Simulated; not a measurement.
Reaction (formal exchange of groups at the Si–Cl bond): `Cl[Si](Cl)(Cl)Cl` + `C=CSC(F)(F)F` → `C=CS[Si](Cl)(Cl)Cl` + `FC(F)(F)Cl`

Computed with an electronic-structure code on PBE0-D4/def2-TZVP structures; ΔE is electronic, products minus reactants. CCSD(T)/CBS adds triple-zeta CCSD(T) − MP2 to the extrapolated MP2 energy (def2 sets, frozen cores). DFT in def2-TZVPP. One conformer a species, not always the lowest.

| species | PBE0-D4 energy (Eh) |
| --- | --- |
| `Cl[Si](Cl)(Cl)Cl` | -2129.85829 |
| `C=CSC(F)(F)F` | -813.45825 |
| `C=CS[Si](Cl)(Cl)Cl` | -2145.76921 |
| `FC(F)(F)Cl` | -797.52995 |

(1) Work out ΔE.

Largest T1 diagnostic among the species: 0.013.

Results:

(1) ΔE = (-2145.76921) + (-797.52995) − (-2129.85829) − (-813.45825) = 0.01738 Eh = +10.9 kcal/mol. CCSD(T)/CBS gives +12.4 kcal/mol.

In def2-TZVPP, CCSD(T) changes the Hartree–Fock value by −2.9 kcal/mol (the triples alone add −0.7 kcal/mol) and MP2 changes it by −3.4 kcal/mol. The D4 term adds −1.8 kcal/mol with B3LYP and −1.1 kcal/mol with PBE0; it sums over pairs of atoms, weighted by their polarisabilities, and B3LYP, whose exchange is more repulsive, gets the larger term.

B3LYP here is the variant with VWN-RPA as its local correlation; programs differ in this.

Wall times of runs on species here (5 to 10 atoms): PBE0-D4/def2-TZVPP single point (4 runs), 1.3 to 8.5 s each on 2 threads, plus one NVIDIA H100 GPU for one of the runs; PBE0-D4/def2-TZVP vibrational analysis (2 runs), 26 to 97 s each on 2 threads. The processor was AMD EPYC 7R13 (where recorded). Some hosts and some GPUs were shared, so the times are rough. The program was a development build.
